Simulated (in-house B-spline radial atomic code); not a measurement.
# Removing one electron from the rutherfordium ion Rf⁹⁴⁺

Closed shell [He] 2s2 2p6. Computed with a B-spline radial code for spherical atoms: Koopmans values of Dirac-Hartree-Fock plus a diagonal self-energy, in second order or with its direct term screened (direct RPA, with the hole-particle interaction, or full time-dependent Hartree-Fock), linearised in energy; no-pair Dirac-Coulomb Hamiltonian, finite nucleus. Shifts add to the Koopmans value (the ΔSCF shift is orbital relaxation alone); the final value takes TDHF screening with Breit and QED.

Command:
```bash
python run_mb.py task.json out
```
Settings (nuclear radius in fm, box in bohr, cutoff in hartree):
```
basis_form          2
Z                   104
core_configuration  [He] 2s2 2p6
rms_radius          5.95324
mass_number         267
speed_of_light      137.036
box_radius          1.645
lmax                7
intervals           54
virtual_cutoff      43264.0
```

Run time, properties included: 4.8 s on 1 thread of Arm Neoverse N1 (shared host).

Energies in eV:

```tsv
subshell	Koopmans	ΔSCF shift	second order	direct RPA	hole-particle	TDHF	Breit + QED	final
2p3/2	33156.12	-3.133	?	?	?	?	?	?
2p1/2	40577.29	-6.821	-4.390	-4.032	-4.209	-4.242	-167.596	40405.45
2s1/2	41403.73	-3.790	-4.703	-4.387	-4.580	-4.606	-164.775	41234.35
```

What does the self-energy do to 2p3/2?

It shifts the removal energy by -1.342 eV in second order, -1.209 with direct RPA, -1.282 with the hole-particle term and -1.293 with TDHF screening (quasi-particle weight 1.000); Breit and QED add -78.693 eV. The final value is 33076.13 eV, against 33100 ± 400 eV (NIST, tabulated theory).
